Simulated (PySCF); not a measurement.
Species: C₂H₆SeSi.
Numbering: `[CH2:1]=[CH:2][SiH2:3][SeH:4]` (hydrogens: H5, H6 on C1; H7 on C2; H8, H9 on Si3; H10 on Se4)

Computed by this run: PBE0-D3(BJ)/def2-SVP geometry optimisation, gas phase (PySCF 2.14.0); density fitting, grid level 1; the optimiser is geomeTRIC in internal coordinates, started from a GFN2-xTB structure with every atom displaced at random (about 0.01 Å).

Step 0: E = -75373.4143 eV
```
atom  x, y, z in Å  |  force x, y, z in eV/Å
C1     -1.3153   -0.9125    0.2886   -1.577   1.904  -0.631
C2     -0.9811    0.3559    0.0075    0.940  -0.664   0.279
Si3     0.7766    0.9966   -0.0115    0.457  -0.988   0.302
Se4     2.3033   -0.7585    0.1593    0.036   0.688   0.819
H5     -2.3652   -1.2176    0.2796   -0.062  -0.096   0.049
H6     -0.6028   -1.6406    0.5068    1.522  -1.496   0.473
H7     -1.7345    1.0857   -0.2126   -0.861   0.514  -0.199
H8      1.0963    1.7028   -1.2611   -0.083   0.377  -0.297
H9      1.1086    1.8231    1.1837   -0.039   0.138  -0.045
H10     1.7797   -1.4592   -0.9776   -0.333  -0.377  -0.749
```

Step 1: E = -75373.4924 eV
```
atom  x, y, z in Å  |  force x, y, z in eV/Å
C1     -1.3098   -0.8887    0.2569    0.553  -0.568  -0.034
C2     -0.9653    0.3787    0.0273   -0.188   0.235  -0.066
Si3     0.8205    0.9374   -0.0408   -0.406   0.434   0.332
Se4     2.1902   -0.8379    0.3184    0.073  -0.218  -0.585
H5     -2.3432   -1.2378    0.3112   -0.121   0.036   0.015
H6     -0.5105   -1.6515    0.3799   -0.488   0.230   0.053
H7     -1.7718    1.1201   -0.1074    0.194  -0.029   0.001
H8      1.0654    1.7213   -1.2865    0.142  -0.162  -0.129
H9      1.1016    1.8739    1.0927    0.053  -0.060   0.011
H10     1.7884   -1.4399   -0.9889    0.186   0.102   0.401
```

Step 2: E = -75373.5283 eV
```
atom  x, y, z in Å  |  force x, y, z in eV/Å
C1     -1.3676   -0.9140    0.2703    0.346  -0.026  -0.068
C2     -0.9456    0.3352    0.0416   -0.152   0.068  -0.021
Si3     0.8277    0.9392   -0.0373   -0.278   0.071   0.242
Se4     2.2969   -0.7765    0.2774    0.021  -0.082  -0.235
H5     -2.4359   -1.1498    0.3043    0.005  -0.083   0.031
H6     -0.6558   -1.7415    0.4177   -0.148   0.112   0.024
H7     -1.7299    1.0938   -0.0983    0.076   0.092  -0.033
H8      1.0512    1.7114   -1.2964    0.056  -0.121  -0.075
H9      1.1016    1.8826    1.0912    0.014  -0.056   0.011
H10     1.9229   -1.4047   -1.0079    0.061   0.026   0.125
```

Problem. Estimate the geometry and energy of step 3. (The exact step hangs on the optimiser's Hessian estimate; all steps are aligned on step 2, rigid shifts and turns removed.)

Solution. E = -75373.5454 eV, largest force 0.350 eV/Å
```
atom  x, y, z in Å  |  force x, y, z in eV/Å
C1     -1.3457   -0.9015    0.2671   -0.208   0.282  -0.008
C2     -0.9763    0.3644    0.0320    0.093  -0.195   0.070
Si3     0.8016    0.9374   -0.0151   -0.002   0.059  -0.005
Se4     2.2784   -0.7942    0.2491    0.025   0.091   0.142
H5     -2.4030   -1.1889    0.2976    0.019  -0.035  -0.003
H6     -0.6147   -1.6909    0.4566    0.108  -0.071  -0.011
H7     -1.7537    1.1239   -0.1285   -0.023  -0.023  -0.039
H8      1.0647    1.6759   -1.2883    0.013  -0.030  -0.004
H9      1.0968    1.8646    1.1193    0.027  -0.032   0.010
H10     1.9176   -1.4151   -1.0271   -0.053  -0.046  -0.153
```

The energy changes by -0.0171 eV. The first-order estimate −F·Δx gives -0.0428 eV and the mean of the old and new forces, exact on a quadratic surface, -0.0177 eV. The step makes an angle of 63° with the force vector and moves no atom by more than 0.076 Å.

What follows is the cost of the whole optimisation. Hardware: an Arm Neoverse V2 with one thread, shared host with 96 logical CPUs at a one-minute load of 87. Cost: 34 s wall, 0.45 GiB resident at most.
